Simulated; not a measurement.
The numbers below are computed, except where a source is named.
Pu33+, configuration [Kr] 4d10 4f14 5s1.

Level of theory: scalar-relativistic Kohn-Sham, BLYP, spin-polarised, spherical densities, finite nucleus; open shells are filled with parallel spins first (spin-orbit coupling, left out, can overturn this in heavy ions); Fermi nuclear charge, rms radius 5.8948 fm (a radial shooting solver on a logarithmic mesh with Libxc functionals).

Energy parts (hartree):
part                       energy
total                 -29040.7211
kinetic                34495.1871
electron-nucleus      -71470.5274
Hartree                 8387.5522
exchange-correlation    -452.9331

Orbitals (lengths in bohr, moments of r in powers of bohr; r(90%) holds 90 % of the orbital's charge):
| orbital | occ. | eigenvalue (hartree) | <r^2> | <r> | <r^4> | r(90%) |
|---|---|---|---|---|---|---|
| 1s up | 1 | -4528.121 | 0.0002464 | 0.01322 | 1.747e-07 | 0.0245 |
| 1s down | 1 | -4528.103 | 0.0002464 | 0.01322 | 1.747e-07 | 0.0245 |
| 2s up | 1 | -883.8748 | 0.003666 | 0.05547 | 0.00002362 | 0.0867 |
| 2s down | 1 | -883.8641 | 0.003666 | 0.05547 | 0.00002362 | 0.0867 |
| 2p up | 3 | -735.8674 | 0.003312 | 0.05196 | 0.00002193 | 0.0851 |
| 2p down | 3 | -735.8572 | 0.003312 | 0.05196 | 0.00002193 | 0.0851 |
| 3s up | 1 | -251.4800 | 0.02342 | 0.1430 | 0.0008272 | 0.210 |
| 3s down | 1 | -251.4694 | 0.02342 | 0.1430 | 0.0008272 | 0.210 |
| 3p up | 3 | -210.5373 | 0.02528 | 0.1476 | 0.0009988 | 0.221 |
| 3p down | 3 | -210.5267 | 0.02528 | 0.1476 | 0.0009988 | 0.221 |
| 3d up | 5 | -176.1903 | 0.02105 | 0.1343 | 0.0007698 | 0.208 |
| 3d down | 5 | -176.1799 | 0.02105 | 0.1343 | 0.0007697 | 0.208 |
| 4s up | 1 | -90.48020 | 0.1059 | 0.3065 | 0.01592 | 0.437 |
| 4s down | 1 | -90.46016 | 0.1058 | 0.3065 | 0.01590 | 0.437 |
| 4p up | 3 | -76.93553 | 0.1230 | 0.3294 | 0.02179 | 0.474 |
| 4p down | 3 | -76.91137 | 0.1229 | 0.3293 | 0.02174 | 0.474 |
| 4d up | 5 | -63.75373 | 0.1313 | 0.3384 | 0.02594 | 0.498 |
| 4d down | 5 | -63.72481 | 0.1311 | 0.3381 | 0.02585 | 0.497 |
| 4f up | 7 | -50.05391 | 0.1228 | 0.3262 | 0.02530 | 0.498 |
| 4f down | 7 | -50.02444 | 0.1225 | 0.3259 | 0.02516 | 0.497 |
| 5s up | 1 | -44.11930 | 0.3797 | 0.5840 | 0.1947 | 0.813 |
| 5s down | 0 | -43.99959 | 0.3804 | 0.5844 | 0.1957 | 0.814 |
| 5p up | 0 | -39.05613 | 0.4446 | 0.6310 | 0.2680 | 0.881 |
| 5p down | 0 | -38.94550 | 0.4468 | 0.6324 | 0.2712 | 0.884 |
| 6s down | 0 | -26.66462 | 1.019 | 0.9581 | 1.362 | 1.31 |
| 6s up | 0 | -26.54957 | 1.012 | 0.9543 | 1.349 | 1.31 |

The highest occupied level is 5s up at -1200.5 eV. Summed over all electrons, <r^2> = 4.795 bohr^2, which gives a Langevin (diamagnetic) susceptibility term of -3.8 x 10^-6 cm^3/mol. For comparison, the ionisation energy in NIST's Atomic Spectra Database is 1220 eV (theoretical). In exact Kohn-Sham theory the highest level is minus the ionisation energy; the functional's error, spin-orbit coupling or QED terms that a run lacks, the filling of open shells and the uncertainty of a tabulated value can all part the two. Spin moment in Bohr magnetons: 1. The electron density at the nucleus is 8.023e+06 e/bohr^3 (large components only).

The run behind this took 0.25 s on one thread (processor not recorded).
